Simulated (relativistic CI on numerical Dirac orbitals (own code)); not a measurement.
Radial parameters of Mt42+

These numbers are calculated, not measured: Dirac-Coulomb-Breit CI, separate exchange-only KLI orbitals for each configuration, model QED (radiative potential, 1s self-energy scaled to tabulated hydrogen-like ionisation energies), unscaled Slater integrals (own radial code, finite nucleus).

Slater integrals F^k, G^k are unscaled and averaged over j, outside the closed core [Kr] 4d10; ζ comes from projecting the Hamiltonian with its Breit term on Σ l·s of the shell.

- 4f14.5s2.5p5: ζ(5p) = 1.1695e+06 cm⁻¹; <r>(5p) = 0.4933, <r^2>(5p) = 0.2733 (bohr units).
- 4f14.5s2.5p4.5d: F^2(5p,5p) = 209280, ζ(5p) = 1.171e+06, F^2(5p,5d) = 199080, G^1(5p,5d) = 244350, G^3(5p,5d) = 156690, ζ(5d) = 118170 cm⁻¹; <r>(5p) = 0.4931, <r^2>(5p) = 0.2731, <r>(5d) = 0.5307, <r^2>(5d) = 0.3172 (bohr units).
- 4f14.5s2.5p4.5f: F^2(5p,5p) = 209250, ζ(5p) = 1.1722e+06, F^2(5p,5f) = 191930, G^2(5p,5f) = 178080, G^4(5p,5f) = 125420, ζ(5f) = 22508 cm⁻¹; <r>(5p) = 0.4932, <r^2>(5p) = 0.2732, <r>(5f) = 0.5491, <r^2>(5f) = 0.3422 (bohr units).

Averages of the first 10 configurations, taken without configuration mixing, which lowers the lowest level and can move excited configurations by several eV; other configurations of the list can lie among them:

```json
{"Configuration": "4f14.5s2.5p5", "Parity": "odd", "States": "6", "Average energy above the lowest level (eV)": "73.2"}
{"Configuration": "4f14.5s.5p6", "Parity": "even", "States": "2", "Average energy above the lowest level (eV)": "334.7"}
{"Configuration": "4f14.5s2.5p4.5d", "Parity": "even", "States": "150", "Average energy above the lowest level (eV)": "327.9"}
{"Configuration": "4f14.5s2.5p4.5f", "Parity": "odd", "States": "210", "Average energy above the lowest level (eV)": "549.5"}
{"Configuration": "4f14.5s.5p5.5d", "Parity": "odd", "States": "120", "Average energy above the lowest level (eV)": "585.8"}
{"Configuration": "4f14.5s2.5p4.5g", "Parity": "even", "States": "270", "Average energy above the lowest level (eV)": "746.6"}
{"Configuration": "4f14.5s.5p5.5f", "Parity": "even", "States": "168", "Average energy above the lowest level (eV)": "807.8"}
{"Configuration": "4f14.5s2.5p3.5d.5f", "Parity": "even", "States": "2800", "Average energy above the lowest level (eV)": "805.1"}
{"Configuration": "4f14.5s.5p5.5g", "Parity": "odd", "States": "216", "Average energy above the lowest level (eV)": "1004.9"}
{"Configuration": "4f14.5s2.5p4.6s", "Parity": "even", "States": "30", "Average energy above the lowest level (eV)": "632.4"}
```

Time and hardware: the calculation behind this needed 1 s on one thread of Arm Neoverse V2. The host was shared, so the time is rough.
